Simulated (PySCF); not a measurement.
Compound: C6H11O2 (charge -1).
Bonds: C1–C2, C2–C3, C3–C4, C4–C5, C3–C6, C6–O7 (double), C6–O8. Hydrogens: H9, H10, H11 on C1; H12, H13 on C2; H14 on C3; H15, H16 on C4; H17, H18, H19 on C5.

The geometry is computed with GFN2-xTB (gas phase).

Task: Give the optimised bond lengths and angles.

Result: 
```csv
bond,length (Å)
"C1–C2, C4–C5",1.523
"C2–C3, C3–C4",1.526
C3–C6,1.600
C6=O7,1.238
C6–O8,1.238
C1–H9 and 5 like bonds,1.089
"C2–H12, C4–H15",1.093
"C2–H13, C4–H16",1.100
C3–H14,1.097
```

Bonds in one row agree within 0.01 Å and their mean is given. A selection of angles:
```csv
angle,degrees
C2–C1–H9,111.2
C2–C1–H10,109.3
H9–C1–H10,108.9
H10–C1–H11,108.1
C1–C2–C3,111.8
C1–C2–H12,109.2
C1–C2–H13,109.5
C3–C2–H12,107.6
C3–C2–H13,110.7
H12–C2–H13,108.0
C2–C3–C4,110.8
C2–C3–C6,108.9
C2–C3–H14,110.1
C6–C3–H14,108.2
C3–C6–O7,115.6
C3–C6–O8,115.2
O7–C6–O8,129.2
```

Dihedral angles: C1–C2–C3–C4 -174° (antiperiplanar); C2–C3–C4–C5 174° (antiperiplanar); C2–C3–C6–O7 -120° (anticlinal).

The 5 C–C bonds span 1.523 Å (C4–C5, drawn single) to 1.600 Å (C3–C6, drawn single), a spread of 0.077 Å. C6 (carboxylate carbon) is planar (angles 129.2°, 115.6° and 115.2°, sum 360.0°, 0.00 Å off the plane of its three neighbours). Of the pairs four or more bonds apart, C6···H19 is among the closest relative to their van der Waals radii: 2.64 Å, 91 % of the sum of Bondi's values.

Point group: Cs (every atom within 0.08 Å of its image). Not checked by GFN2-xTB frequencies.

One conformer stands for the species.

Cost: the PBE0/pcSseg-1 NMR shielding run behind this (19 atoms in its input) needed 24 s (wall time) on one thread (processor not recorded).
